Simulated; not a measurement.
Input:

Input:
```yaml
crystal:
  periodic: [false, false, false]
  atoms:
    - {symbol: Mg, position_ang: [0.00000000, 0.00000000, 0.00000000]}
    - {symbol: I, position_ang: [-0.00000000, -0.00000000, -2.59576746]}
    - {symbol: I, position_ang: [0.00000000, 0.00000000, 2.59576746]}
basis:
  gaussian:
    orbitals: def2-TZVPD
hamiltonian:
  xc: {name: BLYP}
total_charge: 1
magnetization: {spin_polarized: true, initial_magnetization: 1}
output: {forces: true}
```

Q: Predict the final energy.

A: -795.20564 Eh (BLYP/def2-TZVPD). The basis has 153 functions.
